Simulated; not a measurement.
Excited configurations of neutral dubnium: one electron is placed in a higher orbital outside [Rn] 5f14 6d2 7s2. The ground configuration is [Rn] 5f14 6d3 7s2. All-electron calculation, scalar-relativistic Kohn-Sham, PBE, spin-unpolarised, spherical densities, finite nucleus; Fermi nuclear charge, rms radius 5.96 fm (estimated from 0.836 A^(1/3) + 0.57 fm). Program: a radial shooting solver on a logarithmic mesh with Libxc functionals. Excitation = E - E(ground); binding = E(ion) - E, where the ion is the core of charge +1; n* = 1/sqrt(2 binding) in atomic units, and the quantum defect is n - n*.

[
 {"outer orbital": "6f", "excitation (eV)": "5.717", "binding (eV)": "0.921", "n*": "3.844", "quantum defect": "2.156", "eigenvalue (eV)": "-0.429", "<r> (bohr)": "16.98"},
 {"outer orbital": "7p", "excitation (eV)": "2.332", "binding (eV)": "4.306", "n*": "1.778", "quantum defect": "5.222", "eigenvalue (eV)": "-2.112", "<r> (bohr)": "4.743"},
 {"outer orbital": "7d", "excitation (eV)": "5.091", "binding (eV)": "1.547", "n*": "2.965", "quantum defect": "4.035", "eigenvalue (eV)": "-0.722", "<r> (bohr)": "10.84"},
 {"outer orbital": "7f", "excitation (eV)": "5.995", "binding (eV)": "0.643", "n*": "4.598", "quantum defect": "2.402", "eigenvalue (eV)": "-0.367", "<r> (bohr)": "28.56"}
]

The Delta-SCF ionisation energy is 6.638 eV (NIST Atomic Spectra Database: 6.8 eV, theoretical). Self-interaction in the functional shifts the binding energies and quantum defects, so they are the method's values and not measured ones. Spin polarisation and multiplet splitting are left out, so open shells lie too high by an amount that depends on their filling. Spin-orbit splitting is averaged out at the scalar-relativistic level.

Beside tabulated values, note that spin-unpolarised runs miss the spin-polarisation part of the exchange energy of open shells, and scalar-relativistic runs lack spin-orbit coupling.

Cost: 6 timed runs behind this took 0.21 to 0.29 s of wall time each (median 0.23 s), on one thread (processor not recorded).
